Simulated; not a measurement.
Reaction (redistribution): `CO[Si]Br` + `[CH3][Sc]([Cl])[Cl]` → `C[Si]Br` + `C[O][Sc]([Cl])[Cl]`

Isolated molecules relaxed with PBE0-D4/def2-TZVP; ΔE leaves out vibrations. CCSD(T)/CBS is the MP2 limit (def2-TZVPP, def2-QZVPP) plus CCSD(T) − MP2 in def2-TZVPP, frozen cores. DFT in def2-TZVPP. HSE06 is defined as in plane-wave codes. For Br, Sc outer-core shells are correlated without core-valence functions, which leaves a few kJ/mol of doubt a bond. Scalar relativity is left out up to krypton. One conformer a species, not always the lowest.

**Question.** Is it downhill or uphill in electronic energy at CCSD(T)/CBS, and by how much? (Best estimate.)

**Answer.** Computed: Downhill: ΔE = -50.6 kJ/mol.

**Question.** What do these levels give: revPBE-D4, HSE06, RPA@PBE/def2-TZVPP, HF/def2-SVP, MP2/def2-TZVPP, MP2/CBS(def2)? (Estimate.)

**Answer.** Computed: revPBE-D4 -51.6, HSE06 -52.0, RPA@PBE/def2-TZVPP -52.8, HF/def2-SVP -77.9, MP2/def2-TZVPP -54.2, MP2/CBS(def2) -50.0 kJ/mol.

Largest T1 diagnostic among the species: 0.015.

Leaving LDA and LC-ωPBE aside and taking each functional with its dispersion term where it has one, the values, not all of them listed here, spread over 10.1 kJ/mol, from PBE-QIDH to ωB97M-V. At CCSD(T), def2-SVP lies −37.6 kJ/mol from the extrapolated value and def2-TZVPP −4.2 kJ/mol.

Wall-clock times of runs on species here (6 to 8 atoms): revPBE-D4/def2-TZVPP single point (4 runs), 1.9 to 2.8 s each; PBE0-D4/def2-TZVP vibrational analysis (4 runs), 76 s to 2.5 min each. They ran on 2 to 4 threads of Arm Neoverse V1 or Arm Neoverse V2 (where recorded). Some hosts were shared with other jobs. The program was a development build.
